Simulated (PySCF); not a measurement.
Spinor energies of Po⁶¹⁺ (polonium, charge +61)

Start: [Ar] 3d5; 3d3/2 filled at m_j = -3/2, -1/2, +1/2, +3/2; 3d5/2 filled at m_j = +5/2. Calculated with PySCF 2.14 in an even-tempered Gaussian basis (15 s from 19 bohr⁻², ratio 2.8; 13 p from 25 bohr⁻², ratio 2.8; 8 d from 25 bohr⁻², ratio 2.8; 3 f from 83 bohr⁻², ratio 3): generalised Hartree-Fock with the X2C-1e Hamiltonian and a Gaussian nucleus; one run each with spin-orbit coupling (SO) switched off, then screened by Boettger's factors.

| spinor shell | electrons | ε, spin-free (eV) | ε, screened SO (eV) | weight of nominal j (screened SO) | rms radius, screened SO (bohr) |
| --- | --- | --- | --- | --- | --- |
| 1s1/2 | 2 | -97949.3 | -97897.2 | 1.000 | 0.0175 |
| 2s1/2 | 2 | -21249.2 | -21229.1 | 1.000 | 0.0702 |
| 2p1/2 | 2 | -18777.2 | -20586.2 | 1.000 | 0.0592 |
| 2p3/2 | 4 | -18777.2 | -18078.8 | 1.000 | 0.0675 |
| 3s1/2 | 2 | -7974.5 | -7968.2 | 1.000 | 0.174 |
| 3p1/2 | 2 | -7243.3 | -7712.2 | 1.000 | 0.165 |
| 3p3/2 | 4 | -7243.3 | -7057.3 | 1.000 | 0.181 |
| 3d3/2 | 4 | -6645.2 | -6702.5 | 0.998 | 0.154 |
| 3d5/2 | 1 | -6645.2 | -6563.8 | 1.000 | 0.158 |

```json
{"quantity": "E (hartree)", "spin-free": "-18508.42183", "screened SO": "-18559.31540"}
{"quantity": "M_J", "spin-free": "5/2", "screened SO": "5/2"}
{"quantity": "⟨J²⟩", "spin-free": "8.750", "screened SO": "8.752"}
{"quantity": "⟨L²⟩", "spin-free": "0.000", "screened SO": "6.943"}
{"quantity": "⟨S²⟩", "spin-free": "8.750", "screened SO": "2.667"}
```

Each row is a mean over spinors that exchange with the open shell spreads.

Breit and QED terms are absent; they matter most for the inner s and p1/2 levels.

Densities and radii are taken from the X2C orbitals without a picture-change correction, which distorts them close to the nucleus.

Without spin-orbit coupling the j labels of p, d and f shells carry no meaning; the spin-free column gives the mean over the occupied spinors of each nl shell.

Timing: of two timed runs behind this, the shorter took 5.4 s of wall time and the longer 16 s, on one thread of Arm Neoverse V1. The hosts were shared with other jobs. Work shared with other runs, such as the integrals, isn't counted.
